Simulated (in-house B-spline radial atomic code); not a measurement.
Solving the quasi-particle equation for 7s up of Ra⁺

Configuration [Rn] 7s1, highest spin, start Hartree-Fock; correlation leaves out the 14 deepest shells, empty levels kept to 333.33 hartree. Computed with a B-spline radial code for spherical atoms: all electrons, scalar-relativistic (spin-free one-electron X2C), finite nucleus, each spin shell either full or empty, empty states to l = 9 with an (l + 1/2)⁻⁴ tail; G0W0 by contour deformation at full frequency.

RPA overbinds a lone outer s electron by self-correlation, and G0W0 tends to as well.

At the mean-field level ε = -9.49 eV the matrix elements are Σx = -7.133 eV, v_xc = -7.133 eV and Σc(ε) = -0.772 eV, and the slope of the correlation self-energy is dΣc/dω = -0.0365. The quasi-particle energy solves E = ε + Σx − v_xc + Σc(E).

**Question.** What does the linearised equation give?

**Answer.** Z = 1/(1 − dΣc/dω) = 1/1.0365 = 0.9648. The first-order shift is Σx − v_xc + Σc(ε) = -7.133 − (-7.133) + (-0.772) = -0.772 eV, so E ≈ ε + Z × shift = -9.49 + 0.9648 × (-0.772) = -10.235 eV.

**Question.** How does that compare with the full solution and with static screening?

**Answer.** Solving the equation at full frequency dependence gives E = -10.234 eV, where Σc = -0.745 eV and the weight is 0.965; the linearised value is off by 0 meV. Leaving Z out would give -10.262 eV. Static COHSEX puts -1.378 eV in place of Σc and gives -10.868 eV, 0.63 eV deeper. The tabulated removal energy is 10.147 eV (NIST, measured); the run leaves out spin-orbit coupling, Breit and QED terms.

Cost: the run behind this took 2.4 s of wall time on one thread of Arm Neoverse N1. The host was shared with other jobs.
